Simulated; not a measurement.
[3.6]paracyclophane, `c1cc2ccc1CCCCCCc1ccc(cc1)CCC2`. Charge 0, multiplicity 3. Geometry PBE-D4/def2-SVP, that of the neutral singlet; atoms count from 1.

```xyz
47

C    -2.396    0.219   -1.037
C    -2.697   -0.637    0.029
C    -2.544   -0.216    1.364
C    -2.090    1.097    1.591
C    -1.787    1.954    0.524
C    -1.932    1.530   -0.812
C    -1.532    2.427   -1.961
C    -0.003    2.573   -2.097
C     0.731    1.237   -2.232
C     2.238    1.390   -2.458
C     3.027    0.070   -2.429
C     3.478   -0.390   -1.027
C     2.388   -0.760   -0.043
C     1.685   -1.978   -0.165
C     0.736   -2.367    0.788
C     0.443   -1.555    1.905
C     1.110   -0.320    2.000
C     2.065    0.069    1.048
C    -0.471   -2.051    3.008
C    -1.929   -2.374    2.629
C    -2.860   -1.154    2.507
H    -2.519   -0.137   -2.073
H    -3.062   -1.656   -0.180
H    -1.966    1.453    2.627
H    -1.429    2.976    0.732
H    -1.984    3.434   -1.832
H    -1.945    2.015   -2.906
H     0.393    3.113   -1.208
H     0.221    3.222   -2.973
H     0.546    0.627   -1.323
H     0.296    0.656   -3.077
H     2.659    2.083   -1.694
H     2.404    1.897   -3.435
H     2.426   -0.733   -2.911
H     3.942    0.173   -3.050
H     4.148   -1.268   -1.152
H     4.105    0.412   -0.580
H     1.912   -2.651   -1.008
H     0.235   -3.343    0.682
H     0.894    0.344    2.853
H     2.588    1.032    1.166
H    -0.016   -2.978    3.423
H    -0.466   -1.318    3.844
H    -2.350   -3.049    3.405
H    -1.949   -2.957    1.682
H    -3.902   -1.526    2.391
H    -2.840   -0.589    3.464
```

Single mean-field runs in def2-TZVP are fitted with def2-universal-jkfit. At PBE0-D4/def2-TZVP a singlet of charge 0 lies 3.87 eV below the triplet at the same geometry.

Problem. Estimate the Mulliken populations of the heavy atoms from the PBE0/def2-TZVP orbitals of the program.

Solution. 
```json
{"atom": "C1", "charge (e)": "-0.16", "spin (α − β)": "-0.24"}
{"atom": "C2", "charge (e)": "-0.29", "spin (α − β)": "0.64"}
{"atom": "C3", "charge (e)": "0.28", "spin (α − β)": "0.59"}
{"atom": "C4", "charge (e)": "-0.24", "spin (α − β)": "-0.23"}
{"atom": "C5", "charge (e)": "-0.23", "spin (α − β)": "0.62"}
{"atom": "C6", "charge (e)": "0.18", "spin (α − β)": "0.60"}
{"atom": "C7", "charge (e)": "-0.20", "spin (α − β)": "-0.05"}
{"atom": "C8", "charge (e)": "-0.19", "spin (α − β)": "0.03"}
{"atom": "C9", "charge (e)": "-0.32", "spin (α − β)": "0.01"}
{"atom": "C10", "charge (e)": "-0.16", "spin (α − β)": "0.00"}
{"atom": "C11", "charge (e)": "-0.15", "spin (α − β)": "0.00"}
{"atom": "C12", "charge (e)": "-0.27", "spin (α − β)": "0.00"}
{"atom": "C13", "charge (e)": "0.12", "spin (α − β)": "0.02"}
{"atom": "C14", "charge (e)": "-0.14", "spin (α − β)": "-0.01"}
{"atom": "C15", "charge (e)": "-0.25", "spin (α − β)": "0.02"}
{"atom": "C16", "charge (e)": "0.21", "spin (α − β)": "0.00"}
{"atom": "C17", "charge (e)": "-0.18", "spin (α − β)": "0.01"}
{"atom": "C18", "charge (e)": "-0.18", "spin (α − β)": "0.00"}
{"atom": "C19", "charge (e)": "-0.22", "spin (α − β)": "0.00"}
{"atom": "C20", "charge (e)": "-0.19", "spin (α − β)": "0.02"}
{"atom": "C21", "charge (e)": "-0.25", "spin (α − β)": "-0.05"}
```
Mulliken values depend strongly on the basis.

Problem. Where does the spin sit?

Solution. Summed by element: C 1.97, H 0.03, of 2 unpaired in all. Largest on single atoms: C2 0.64, C5 0.62, C6 0.60.

Problem. And the Mayer bond orders between heavy atoms (over 0.3)?

Solution. C1–C2 1.49 (1.40 Å); C1–C6 1.35 (1.41 Å); C2–C3 0.91 (1.41 Å); C3–C4 1.34 (1.41 Å); C3–C21 0.97 (1.51 Å); C4–C5 1.49 (1.40 Å); C5–C6 0.92 (1.41 Å); C6–C7 0.95 (1.51 Å); C7–C8 0.99 (1.54 Å); C8–C9 1.03 (1.53 Å); C9–C10 1.03 (1.53 Å); C10–C11 0.99 (1.54 Å); C11–C12 1.01 (1.54 Å); C12–C13 0.92 (1.51 Å); C13–C14 1.34 (1.41 Å); C13–C18 1.35 (1.41 Å); C14–C15 1.44 (1.40 Å); C15–C16 1.33 (1.41 Å); C16–C17 1.39 (1.41 Å); C16–C19 0.95 (1.52 Å); C17–C18 1.42 (1.40 Å); C19–C20 0.98 (1.54 Å); C20–C21 1.00 (1.54 Å).
